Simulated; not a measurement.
`CC[O][Al]([F])[F]` + H₂S → `CCS` + `[OH][Al]([F])[F]`  (substitution at a C–O bond)

Computed with an electronic-structure code on PBE0-D4/def2-TZVP structures; ΔE is electronic, products minus reactants. CCSD(T)/CBS adds triple-zeta CCSD(T) − MP2 to the extrapolated MP2 energy (def2 sets, frozen cores). This one scheme is used for every species. Functionals use def2-TZVPP. Each species was taken in one conformer, which may not be the lowest.

(1) Is it downhill or uphill in electronic energy at CCSD(T)/CBS, and by how much? (An estimate is asked.)

(2) What do these levels give: r2SCAN-D4, r2SCAN0-D4, B2PLYP, CCSD(T)/def2-SVP, MP2/def2-TZVPP, CCSD/CBS(def2)? (Estimate.)

(3) What do rigid-rotor, harmonic-oscillator terms from PBE0-D4/def2-TZVP frequencies (298.15 K, 1 bar) make of the CCSD(T)/CBS value? (Best estimate.)

Largest T1 diagnostic among the species: 0.013.

Answers

(1) The program gave: Downhill: ΔE = -0.42 eV.

(2) The program gave: r2SCAN-D4 -0.37, r2SCAN0-D4 -0.37, B2PLYP -0.37, CCSD(T)/def2-SVP -0.16, MP2/def2-TZVPP -0.46, CCSD/CBS(def2) -0.40 eV.

(3) Computed: ΔZPE = +0.07 eV, ΔH = -0.37 eV, ΔS = -1 J/(mol·K), ΔG = -0.37 eV. Modes under 50 cm⁻¹ make the entropy rough.

At CCSD(T), def2-SVP lies +0.25 eV from the extrapolated value and def2-TZVPP +0.04 eV. In def2-TZVPP, CCSD(T) changes the Hartree–Fock value by −0.10 eV (the triples alone add −0.02 eV) and MP2 changes it by −0.19 eV.

Wall times of runs on species here (3 to 11 atoms): CCSD(T)/def2-SVP single point (4 runs), 0.15 to 6.5 s each; PBE0-D4/def2-TZVP vibrational analysis (4 runs), 2.9 s to 2.4 min each. They ran on 2 to 4 threads of various AMD EPYC, Arm Neoverse and Intel Xeon processors (where recorded). Some hosts were shared, and the program was a development build.
